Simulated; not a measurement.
Q: The francium ion Fr4+, configuration [Hg] 6p2 6d1 (not the ground configuration). Method: Dirac Kohn-Sham, exchange-only B88, spin-unpolarised, spherical densities, point nucleus; open shells fill j = l - 1/2 first; computed with a radial shooting solver on a logarithmic mesh with Libxc functionals.

Spin-orbit splittings of the eigenvalues, e(l+1/2) - e(l-1/2), with zeta = 2 splitting/(2l+1) and mean radii in bohr:

shell  occ.  splitting (eV)  zeta (eV)  <r> j=l-1/2  <r> j=l+1/2
2p        6            2911       1941      0.05010      0.05966
3p        6               ?          ?       0.1506       0.1679
3d       10           137.6      55.03       0.1453       0.1505
4p        6           167.2      111.4       0.3495       0.3850
4d       10           31.08      12.43       0.3850       0.3960
4f       14           7.623      2.178       0.3944       0.4001
5p        6           35.94      23.96       0.7884       0.8706
5d       10           5.035      2.014        1.010        1.041
6p        2           6.021      4.014        1.874        2.065
6d        1          0.6669     0.2668        2.704        2.769

Estimate the 3p splitting.

A: 660.6 eV (zeta = 440.4 eV).

Time and hardware: the calculation behind this took 0.26 s of wall time on one thread (processor not recorded).
